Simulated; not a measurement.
Values are calculated unless marked as measured or tabulated.
The fermium ion Fm41+, configuration [Kr] 4d10 4f13.

Level of theory: Dirac Kohn-Sham, LB94 model potential, spin-unpolarised, spherical densities, finite nucleus; open shells fill j = l - 1/2 first; Fermi nuclear charge, rms radius 5.89 fm (estimated from 0.836 A^(1/3) + 0.57 fm) (a radial shooting solver on a logarithmic mesh with Libxc functionals).

Energy parts (hartree):
| part | energy |
|---|---|
| kinetic | 44001.3597 |
| electron-nucleus | -86470.3553 |
| Hartree | 8997.3654 |
(The LB94 potential has no energy functional, so no total or exchange-correlation energy is given.)

Orbitals (lengths in bohr, moments of r in powers of bohr; r(max) is where P^2 peaks):
| orbital | occ. | eigenvalue (hartree) | r(max) | <r^2> | <r> | small-component weight |
|---|---|---|---|---|---|---|
| 1s1/2 | 2 | -5296.131 | 0.006915 | 0.0002046 | 0.01199 | 1.55e-01 |
| 2s1/2 | 2 | -1067.955 | 0.04247 | 0.002964 | 0.04938 | 3.73e-02 |
| 2p1/2 | 2 | -1037.242 | 0.02942 | 0.001992 | 0.03938 | 3.77e-02 |
| 2p3/2 | 4 | -820.6035 | 0.03949 | 0.003144 | 0.05077 | 3.06e-02 |
| 3s1/2 | 2 | -316.9552 | 0.1204 | 0.01919 | 0.1289 | 1.30e-02 |
| 3p1/2 | 2 | -302.4183 | 0.1107 | 0.01702 | 0.1203 | 1.30e-02 |
| 3p3/2 | 4 | -251.1852 | 0.1303 | 0.02294 | 0.1404 | 1.10e-02 |
| 3d3/2 | 4 | -228.0747 | 0.09942 | 0.01700 | 0.1204 | 1.09e-02 |
| 3d5/2 | 6 | -218.1877 | 0.1045 | 0.01854 | 0.1262 | 1.04e-02 |
| 4s1/2 | 2 | -122.1219 | 0.2653 | 0.08570 | 0.2753 | 5.00e-03 |
| 4p1/2 | 2 | -115.3114 | 0.2599 | 0.08397 | 0.2714 | 4.93e-03 |
| 4p3/2 | 4 | -100.9401 | 0.2962 | 0.1075 | 0.3079 | 4.14e-03 |
| 4d3/2 | 4 | -90.08464 | 0.2817 | 0.1029 | 0.2993 | 3.95e-03 |
| 4d5/2 | 6 | -87.46324 | 0.2916 | 0.1096 | 0.3093 | 3.78e-03 |
| 4f5/2 | 6 | -73.34763 | 0.2396 | 0.09440 | 0.2866 | 3.48e-03 |
| 4f7/2 | 7 | -72.58151 | 0.2437 | 0.09725 | 0.2912 | 3.41e-03 |

The highest occupied level is 4f7/2 at -1975.0 eV. Summed over all electrons, <r^2> = 3.452 bohr^2, which gives a Langevin (diamagnetic) susceptibility term of -2.73 x 10^-6 cm^3/mol. The electron density at the nucleus is 1.216e+07 e/bohr^3.

Time and hardware: the run behind this took 0.11 s (wall time) on one thread (processor not recorded).
